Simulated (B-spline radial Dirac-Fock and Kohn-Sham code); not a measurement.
Th³⁰⁺: scattering cross sections and density moments

System: the Th³⁰⁺ ion in the configuration [Kr] 4d10 4f14.

The run's input, task.json:

```json
{"items": [{
  "Z": 90,
  "q": 30,
  "cfg": [[1, 0, 2], [2, 0, 2], [2, 1, 6], [3, 0, 2], [3, 1, 6], [3, 2, 10], [4, 0, 2], [4, 1, 6], [4, 2, 10], [4, 3, 14]],
  "A": 232,
  "rrms": 5.7848,
  "do": ["scatter"],
  "s": [0.0, 0.05, 0.1, 0.15, 0.2, 0.25, 0.3, 0.35, 0.4, 0.45, 0.5, 0.6, 0.7, 0.8, 0.9, 1.0, 1.1, 1.2, 1.4, 1.6, 1.8, 2.0, 2.5, 3.0, 3.5, 4.0, 5.0, 6.0],
  "pz": [0, 0.1, 0.2, 0.3, 0.4, 0.5, 0.6, 0.8, 1.0, 1.2, 1.4, 1.6, 1.8, 2.0, 2.5, 3.0, 4.0, 5.0, 7.0, 10.0, 15.0, 20.0, 30.0, 40.0, 60.0, 100.0],
  "hv_scatter": [1000, 2000, 5000, 10000, 50000, 100000, 200000, 500000]
}]}
```

Launch: `python xray_run.py task.json out`

Model: Dirac-Fock orbitals of the configuration average with a finite nucleus. Program: a radial finite-basis atomic code.

```
Sum of ⟨r⟩                          : 14.43 bohr
Sum of ⟨r²⟩                         : 5.079 bohr²
Sum of ⟨1/r⟩                        : 723.29 per bohr
Langevin diamagnetic susceptibility : -4.02 × 10⁻⁶ cm³/mol
Lamb shielding (α²/3)Σ⟨1/r⟩         : 12840 ppm
```

Coherent scattering is the Thomson cross section weighted by f₀², without anomalous dispersion; incoherent scattering is Klein-Nishina weighted by S. The Lamb formula is the non-relativistic shielding expression. Electron correlation is left out. A dash stands where the photon energy is too low for the impulse approximation behind that column.

| hν (keV) | coherent (b) | incoherent (b) | incoherent per electron (b) |
| --- | --- | --- | --- |
| 1 | 2385 | – | – |
| 2 | 2357 | – | – |
| 5 | 2172 | – | – |
| 10 | 1685 | – | – |
| 50 | 267.2 | 19.06 | 0.318 |
| 100 | 88.75 | 22.42 | 0.374 |
| 200 | 26.66 | 21.50 | 0.358 |
| 500 | 4.965 | 16.64 | 0.277 |

Incoherent scattering overtakes coherent scattering between 200 and 500 keV.

Values without a named source are computed, but for edge energies of neutral atoms, which are taken from tables.
